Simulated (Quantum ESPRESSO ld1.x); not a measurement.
Species: Fm2+. Configuration: [Rn] 5f12. All-electron calculation, scalar-relativistic Kohn-Sham, LDA (Slater exchange, Gunnarsson-Lundqvist correlation), spin-unpolarised, spherical densities, point nucleus. Program: ld1.x of Quantum ESPRESSO 7.5.

X-ray form factor f0, the Fourier transform of the density (f0(0) = 98):

| sin(theta)/lambda (1/angstrom) | f0 (electrons) |
|---|---|
| 0.05 | 97.048 |
| 0.1 | 94.365 |
| 0.15 | 90.402 |
| 0.2 | 85.709 |
| 0.25 | 80.785 |
| 0.3 | 75.981 |
| 0.4 | 67.404 |
| 0.5 | 60.384 |
| 0.6 | 54.634 |
| 0.8 | 45.738 |
| 1 | 39.157 |
| 1.25 | 32.908 |
| 1.5 | 27.885 |
| 2 | 20.255 |

Time and hardware: the run behind this took 0.75 s (wall time) on one thread (processor not recorded).
